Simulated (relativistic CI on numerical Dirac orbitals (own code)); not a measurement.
Calculated at this level of theory: Dirac-Coulomb-Breit CI, orbitals from a KLI potential per configuration, a model potential for QED, unscaled Slater integrals (own radial code, finite nucleus).

The strongest absorption lines from the ground level of an ion, among the configurations computed and to levels below about 176 eV (vacuum wavelength in nm, gf): 7.7942 (0.056), 8.3602 (0.65), 8.6545 (0.4), 8.7991 (0.18), 8.8615 (0.4), 8.9322 (0.24), 9.0105 (0.46), 9.3783 (0.14).

Task: Which ion is it?
A. Cm23+
B. Cf23+
C. No29+
D. Cf25+

Result: D. Cf25+ has 73 electrons and the ground level 5s²5p⁶5d⁵ ⁴P5/2; the strongest line goes to 5s²5p⁶5d⁴5f ⁴G°7/2. The pattern of lines fixes the number of electrons, and along that sequence the line energies rise steadily with the charge (about as its square where n changes within one kind of shell, about linearly where n is kept but much faster in heavy ions where fine structure, which grows about as Z⁴, sets the gap, and irregularly where shells cross), which fixes Z. Configurations outside the model, such as inner-shell arrays, can give stronger lines. At this charge energies of transitions that change n are usually good to better than 1 %, and those within a shell (Δn = 0) to a few per cent. Terms inside the open d or f shell come out 10 to 20 % too wide with unscaled integrals.

LS names give the leading component of a level, which can be under half, so a name can repeat, a term be missing and a line seem to break the LS rules.

Timing: the calculation behind this needed 1.1 s of wall time on one thread of Intel Xeon 6975P-C (Granite Rapids). The host was shared with other jobs, which can slow a run.
